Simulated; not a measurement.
Results of a calculation; reference values are marked as such.
Kinetic energies: the exact non-interacting value of the Kohn-Sham orbitals and orbital-free approximations, in hartree. Species: Mg [Ne] 3s2; Hg [Hg]; Tb4+ [Xe] 4f7; As3+ [Ar] 3d10 4s2; Pu87+ [He] 2s2 2p3. Code: a radial shooting solver on a logarithmic mesh with Libxc functionals. Model: non-relativistic Kohn-Sham, LDA (Slater exchange, Perdew-Wang correlation), spin-polarised, spherical densities, point nucleus. Every spin shell is full or empty, so the densities are truly spherical. Functionals are evaluated on that one density, not self-consistently.

exact: Mg 198.540; Hg 18398.1; Tb4+ 11215.2; As3+ 2228.47; Pu87+ 13943.3
Thomas-Fermi: Mg 182.76; Hg 17548; Tb4+ 10658; As3+ 2092.4; Pu87+ 12845
von Weizsacker: Mg 131.18; Hg 6508.9; Tb4+ 4270.8; As3+ 1064.6; Pu87+ 9297.7
TF + vW: Mg 313.94; Hg 24057; Tb4+ 14929; As3+ 3157.0; Pu87+ 22142
TF + vW/9: Mg 197.34; Hg 18271; Tb4+ 11132; As3+ 2210.7; Pu87+ 13878
TF + vW/5: Mg 209.00; Hg 18850; Tb4+ 11512; As3+ 2305.3; Pu87+ 14704
LC94: Mg 198.61; Hg 18400; Tb4+ 11214; As3+ 2227.6; Pu87+ 13935
APBEK: Mg 198.89; Hg 18405; Tb4+ 11218; As3+ 2229.5; Pu87+ 13941
revAPBEK: Mg 199.72; Hg 18430; Tb4+ 11235; As3+ 2234.5; Pu87+ 14007
Perdew 92: Mg 197.36; Hg 18272; Tb4+ 11133; As3+ 2210.9; Pu87+ 13880
Pearson: Mg 194.54; Hg 18243; Tb4+ 11112; As3+ 2202.1; Pu87+ 13591
LKT: Mg 265.87; Hg 21321; Tb4+ 13151; As3+ 2730.3; Pu87+ 18912
DePristo-Kress: Mg 198.25; Hg 18360; Tb4+ 11192; As3+ 2225.4; Pu87+ 13878
Ernzerhof: Mg 198.82; Hg 18309; Tb4+ 11159; As3+ 2218.8; Pu87+ 14050

Run times: 5 timed runs behind this took 0.06 to 0.28 s of wall time each (median 0.15 s), on one thread (processor not recorded).
